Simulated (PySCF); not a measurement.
HClFGaO (SMILES [OH][Ga]([F])[Cl]), singlet, geometry from GFN2-xTB (such geometries of metal compounds can be far from the true shape).

PySCF was given this input:
```python
from pyscf import gto, scf, solvent

mol = gto.Mole()
mol.atom = '''
    Ga    0.04115177   -0.20647953    0.12911652
    F    -1.25848463   -1.40073536    0.20520878
    Cl   -0.16447060    1.56060113   -0.91195305
    O     1.43507699   -0.74075535    1.02477718
    H     1.36604110   -1.59669267    1.45549337
'''
mol.basis = '6-31g*'
mol.verbose = 4
mol.build()

mf = scf.RHF(mol)
mf = mf.PCM()
mf.with_solvent.method = 'IEF-PCM'
mf.with_solvent.eps = 32.613
mf.kernel()
mf.analyze()
```

Problem. What does this run give for the nuclear repulsion energy, number of basis functions, dipole moment, HOMO energy, total energy, HOMO-LUMO gap?

Solution. 
nuclear repulsion energy: 367.9239 Eh
number of basis functions: 80
dipole moment: 0.99 D
HOMO energy: -13.17 eV
total energy: -2557.4642 Eh
HOMO-LUMO gap: 15.26 eV
